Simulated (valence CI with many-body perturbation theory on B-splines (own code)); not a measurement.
**Ts⁷⁸⁺: magnetic and hyperfine properties of the levels**

Calculated by relativistic CI+MBPT: three valence electrons over a frozen Dirac-Fock core [Kr], a basis of 7 s, 7 p, 8 d, 6 f, 4 g, 1 h functions for each j, with the one-electron correlation potential Σ1, the two-electron term Σ2, the three-electron term Σ3, Breit, model QED; selected CI, second order for the rest, scaled by the run's own slope (own B-spline code, finite nucleus).

The last digits are not significant, and no measured levels were compared; by estimate large intervals hold to a few tenths of a per cent, small ones and those within an open d or f shell to about a per cent. Excitations out of the core, of the other parity, are not computed and may begin above about 269 eV (a cautious bound); beyond it only levels of the ground parity were kept, without lifetimes. The start configuration was taken from a lighter ion of the sequence.

A/g_I is the dipole constant over the nuclear g factor μ/I (μ in nuclear magnetons, uniformly magnetised nucleus), B/Q the quadrupole constant per barn. Both hold the static response of the core; the bare values leave it out. Large factors of s and p1/2 electrons are usually good to 5 to 10 %; those of open d and f shells near neutrality can be off by tens of per cent, and small factors of p3/2, d and f electrons come from cancelling terms and can be off by a factor of two or in sign, in half-filled shells by more. B is blank for J = 1/2, where it vanishes, and for nearly pure S terms. Energies count from the lowest level.

Levels are named by their leading jj configuration (3d3/2^4 stands for four electrons in 3d with j = 3/2), which in mixed levels can hold well under half, so a name can repeat and another be missing. Letters in brackets count levels of one name in rising energy.

```tsv
Level	E (× 10³ cm⁻¹)	g	A/g_I (MHz)	A/g_I bare	B/Q (MHz/b)	B/Q bare
(4d3/2^3) J=3/2	0.00	0.766	187000	187000	-162000	-157000
(4d3/2^2 4d5/2) J=5/2 [a]	1552.5	1.058	98900	102000	-92600	-90500
(4d3/2^2 4d5/2) J=3/2	1583.7	1.139	76600	81000	-14500	-13800
(4d3/2^2 4d5/2) J=9/2	1611.9	1.012	116000	119000	147000	139000
(4d3/2^2 4d5/2) J=7/2	1618.0	1.021	112000	115000	64900	61500
(4d3/2^2 4d5/2) J=1/2	1618.1	1.746	-108000	-98400		
(4d3/2^2 4d5/2) J=5/2 [b]	1767.4	1.182	64100	69000	253000	243000
(4d3/2 4d5/2^2) J=7/2 [a]	3155.5	1.141	72700	76800	-42300	-41500
(4d3/2 4d5/2^2) J=9/2	3189.1	1.120	81600	85800	19900	17200
(4d3/2 4d5/2^2) J=3/2 [a]	3215.1	1.078	96500	100000	-133000	-127000
(4d3/2 4d5/2^2) J=5/2 [a]	3233.2	1.342	9310	15000	138000	132000
(4d3/2 4d5/2^2) J=1/2	3234.1	1.564	-63000	-55700		
(4d3/2 4d5/2^2) J=11/2	3243.6	1.076	94500	98300	285000	274000
(4d3/2 4d5/2^2) J=7/2 [b]	3294.0	1.063	99900	104000	65600	64300
(4d3/2 4d5/2^2) J=5/2 [b]	3300.9	1.055	104000	108000	-47300	-45400
(4d3/2 4d5/2^2) J=3/2 [b]	3422.4	0.832	173000	175000	198000	190000
```

Run time: the run behind this took 26 s of wall time on one thread of Intel Xeon at 2.3 GHz. The host was shared, so the time is rough.
